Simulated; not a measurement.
Values are calculated unless marked as measured or tabulated.
The mendelevium ion Md51+, configuration [Ar] 3d10 4s2 4p5 4d10 4f4 5d1 (not the ground configuration). Code: a radial shooting solver on a logarithmic mesh with Libxc functionals. Model: scalar-relativistic Kohn-Sham, PBEsol, spin-polarised, spherical densities, point nucleus; open shells are filled with parallel spins first (spin-orbit coupling, left out, can overturn this in heavy ions).

Unscreened Slater integrals over Kohn-Sham orbitals (hartree). They are taken over the spin-up orbitals.

integral,value
"F0(5d,5d)",1.7353
"F2(5d,5d)",0.89894
"F4(5d,5d)",0.62562
"F0(5d,4f)",2.1368
"F2(5d,4f)",0.70654
"F4(5d,4f)",0.37077
"G1(5d,4f)",0.19176
"G3(5d,4f)",0.21534
"G5(5d,4f)",0.18729
"F0(5d,4d)",2.1058
"F2(5d,4d)",0.74134
"F4(5d,4d)",0.39860
"G0(5d,4d)",0.18507
"G2(5d,4d)",0.23235
"G4(5d,4d)",0.20288
"F0(5d,4p)",2.1048
"F2(5d,4p)",0.73162
"G1(5d,4p)",0.17672
"G3(5d,4p)",0.18414
"F0(4f,4f)",3.4557
"F2(4f,4f)",1.8613
"F4(4f,4f)",1.2229
"F6(4f,4f)",0.89759
"F0(4f,4d)",3.2678
"F2(4f,4d)",1.6239
"F4(4f,4d)",1.0533
"G1(4f,4d)",1.6206
"G3(4f,4d)",1.1333
"G5(4f,4d)",0.83745
"F0(4f,4p)",3.2749
"F2(4f,4p)",1.6486
"G2(4f,4p)",1.2827
"G4(4f,4p)",0.94911
"F0(4d,4d)",3.1662
"F2(4d,4d)",1.6094
"F4(4d,4d)",1.0958
"F0(4d,4p)",3.1687
"F2(4d,4p)",1.6178
"G1(4d,4p)",2.0162
"G3(4d,4p)",1.2900
"F0(4p,4p)",3.1804
"F2(4p,4p)",1.6495

Derived for the open shells (J is the average intra-shell exchange parameter used in DFT+U). 4p: J = F2/5 = 0.3299 hartree. 4f: F4/F2 = 0.657, F6/F2 = 0.482, J = (286 F2 + 195 F4 + 250 F6)/6435 = 0.1547 hartree. 5d: Racah B = F2/49 - 5 F4/441 = 0.01125 hartree, C = 35 F4/441 = 0.04965 hartree, C/B = 4.41, F4/F2 = 0.696, J = (F2 + F4)/14 = 0.1089 hartree.

Time and hardware: the run behind this took 0.25 s (wall time) on one thread (processor not recorded).
